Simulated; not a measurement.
Reaction (cleavage of the B–B bond): `BB1BO1` + `NCS` → `BNCS` + `B1BO1`

Isolated molecules relaxed with PBE0-D4/def2-TZVP; ΔE leaves out vibrations. CCSD(T)/CBS is the MP2 limit (def2-TZVPP, def2-QZVPP) plus CCSD(T) − MP2 in def2-TZVPP, frozen cores. This one scheme is used for every species. DFT in def2-TZVPP. Each species was taken in one conformer, which may not be the lowest.

```json
{"level": "PBE-D4", "ΔE (kJ/mol)": "-144.9"}
{"level": "PBE0-D4", "ΔE (kJ/mol)": "-149.5"}
{"level": "BLYP", "ΔE (kJ/mol)": "-148.2"}
{"level": "MP2/def2-TZVPP", "ΔE (kJ/mol)": "-167.2"}
```

**Question.** What does CCSD(T)/CBS give? (Best estimate.)

**Answer.** Computed: -157.0 kJ/mol. The listed levels differ from it by 12.1, 7.5, 8.8, -10.2 kJ/mol.

Largest T1 diagnostic among the species: 0.017.

From PBE to PBE0 (25 % exact exchange), in def2-TZVPP and without D4, ΔE moves by −4.7 kJ/mol. In def2-TZVPP, CCSD(T) changes the Hartree–Fock value by −4.8 kJ/mol (the triples alone add −1.7 kJ/mol) and MP2 changes it by −12.4 kJ/mol.

CCSD(T)/CBS has its own doubt, a few kJ/mol and more with outer-core shells, so smaller differences from it don't rank the levels.

Wall times of runs on species here (5 to 10 atoms): PBE-D4/def2-TZVPP single point (4 runs), 0.8 to 4 s each; PBE0-D4/def2-TZVP vibrational analysis (4 runs), 13 s to 2.9 min each. They ran on 2 threads of various Arm Neoverse and Intel Xeon processors. The hosts were shared with other jobs. The program was a development build.
